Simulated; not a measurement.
Reactions of C2H6F2Si (`CC(F)[SiH2]F`).

Calculated with an electronic-structure code (gas phase, PBE0-D4/def2-TZVP geometries, no zero-point term in ΔE). CCSD(T)/CBS is the MP2 limit (def2-TZVPP, def2-QZVPP) plus CCSD(T) − MP2 in def2-TZVPP, frozen cores. This one scheme is used for every species. Functionals use def2-TZVPP. Elements past krypton have def2 core potentials. For In, Sn outer-core shells are correlated without core-valence functions, which leaves a few kJ/mol of doubt a bond. One conformer a species, not always the lowest.

```csv
reaction,CCSD(T)/CBS(def2) (kJ/mol)
`CC(F)[SiH2]F` + `FCN[SiH2][SiH3]` → `F[SiH2]N[SiH2][SiH3]` + `CC(F)CF`,-120
`CC(F)[SiH2]F` + `SC1C[SiH2]1` → `F[SiH2]C1C[SiH2]1` + `CC(F)S`,?
`CC(F)[SiH2]F` + `BCS` → `BCS[SiH2]F` + `CCF`,-92
`CC(F)[SiH2]F` + `[CH3][In]([OH])[Cl]` → `C[O][In]([CH3])[Cl]` + `FC[SiH2]F`,67
`CC(F)[SiH2]F` + `CBO` → `CBO[SiH2]F` + `CCF`,?
`CC(F)[SiH2]F` + `[CH3][SnH]([OH])[SH]` → `C[O][SnH]([CH3])[SH]` + `FC[SiH2]F`,72
`CC(F)[SiH2]F` + CH₃OH → `OC[SiH2]F` + `CCF`,-9
```

Task: Fill in the missing values. (Best estimate.)

Result: Computed: `CC(F)[SiH2]F` + `SC1C[SiH2]1` → `F[SiH2]C1C[SiH2]1` + `CC(F)S`: -53.3 kJ/mol; `CC(F)[SiH2]F` + `CBO` → `CBO[SiH2]F` + `CCF`: -128.2 kJ/mol.

Largest T1 diagnostic: 0.014, for `C[O][In]([CH3])[Cl]`.

Wall-clock times of runs on species here: CCSD(T)/def2-TZVPP single point (19 runs), 4.5 s to 5.8 min each. They ran on 2 to 4 threads of various AMD EPYC, Arm Neoverse and Intel Xeon processors (where recorded), plus one NVIDIA H100 GPU for one of the runs. Some shared hosts and GPUs; development build.
